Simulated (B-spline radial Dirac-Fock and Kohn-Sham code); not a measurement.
# Pa²⁺ 4f5/2: cross section and angular parameters

System: protactinium as Pa²⁺, [Rn] 5f2 6d1; threshold 390.7 eV (orbital energy of the model). The computed values come from a radial B-spline solver: Dirac-Hartree-Slater photoionisation with a Latter tail; cross sections with all multipoles, angular parameters from the dipole term and its interference with E2.

The run's input, task.json:

```json
{"items": [{
  "Z": 91,
  "q": 2,
  "cfg": [[1, 0, 2], [2, 0, 2], [2, 1, 6], [3, 0, 2], [3, 1, 6], [3, 2, 10], [4, 0, 2], [4, 1, 6], [4, 2, 10], [4, 3, 14], [5, 0, 2], [5, 1, 6], [5, 2, 10], [5, 3, 2], [6, 0, 2], [6, 1, 6], [6, 2, 1]],
  "A": 231,
  "rrms": 5.6995,
  "do": "xps",
  "hv": [57.4, 60, 79.4, 80, 142.0, 244.0, 268.0, 300, 306.0, 461.0, 525.0, 530.0, 575.0, 600, 1110.0, 1120.0, 1130.0, 1230.0, 1260.0, 1486.9, 1620.0, 1810.0, 1980.0, 2984.4, 3590.0, 4900.0, 6690.0, 8047.8, 9420.0, 12000]
}]}
```

Command: `python xray2_run.py task.json out`

For linearly polarised light dσ/dΩ = σ/(4π) [1 + β P₂(cos θ) + (δ + γ cos²θ) sin θ cos φ], with θ from the polarisation vector and φ the angle between the beam and the projection of the electron momentum on the plane normal to the polarisation.

```tsv
hν (eV)	σ (kb)	β	γ	δ
461	1010	0.990	0.013	0.001
525	1670	0.416	-0.014	0.002
530	1680	0.401	-0.015	0.002
575	1720	0.334	-0.022	0.002
600	1690	0.333	-0.026	0.003
1110	583	0.773	-0.021	0.034
1120	570	0.779	-0.020	0.035
1130	558	0.785	-0.019	0.035
1230	453	0.837	-0.004	0.041
1260	?	?	?	?
1486.9	274	0.934	0.046	0.056
1620	216	0.969	0.076	0.063
1810	157	1.006	0.124	0.073
1980	120	1.031	0.169	0.081
2984.4	32.9	1.075	0.444	0.124
3590	17.6	1.066	0.599	0.148
4900	5.86	1.020	0.890	0.197
6690	1.83	0.946	1.200	0.263
8047.8	0.896	0.893	1.386	0.310
9420	0.480	0.845	1.542	0.357
12000	0.179	0.768	1.774	0.441
```

Task: Give the values at 1260 eV.

Result: σ = 426 kb, β = 0.851, γ = 0.001, δ = 0.043.
